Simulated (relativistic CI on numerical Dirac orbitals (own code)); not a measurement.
Radial Dirac CI calculation of Ac67+: levels, rates and radial parameters.

Command:

```sh
python run_levels.py task.json out
```

Input:

```
atom Ac  Z=89  charge=67  electrons=22
nucleus A=227  rms_radius_fm=5.6697
hamiltonian dirac-coulomb  breit=on  qed=on  c_scale=1
orbitals kli  potential=per-configuration
slater_scale 1
correlation none
mixing on
configurations
  [Ar] 3d4
  [Ne] 3s2 3p5 3d5
  [Ne] 3s2 3p4 3d6
  [Ne] 3s 3p6 3d5
  [Ne] 3p6 3d6
  [Ne] 3s 3p5 3d6
  [Ar] 3d3 4s
  [Ar] 3d3 4p
  [Ne] 3s2 3p4 3d5 4s
  [Ar] 3d3 4d
  [Ne] 3s2 3p5 3d4 4s
  [Ar] 3d3 4f
  [Ne] 3s 3p5 3d5 4s
  [Ne] 3s2 3p5 3d4 4p
  [Ar] 3d2 4s2
  [Ne] 3s 3p6 3d4 4s
  [Ar] 3d2 4s 4p
  [Ne] 3p6 3d5 4p
  [Ne] 3s 3p6 3d4 4p
  [Ne] 3s2 3p5 3d3 4s2
end
```

Hardware: one thread of Neoverse-V1, on a shared host. Rates were computed among at most 200 levels.

Task: How large is the problem, and how long does it take?

Result: 5849 determinants at the lowest M give 5849 levels; 140 SCF iterations in all; about 5.1 s of CPU and 0.23 GiB at the peak.
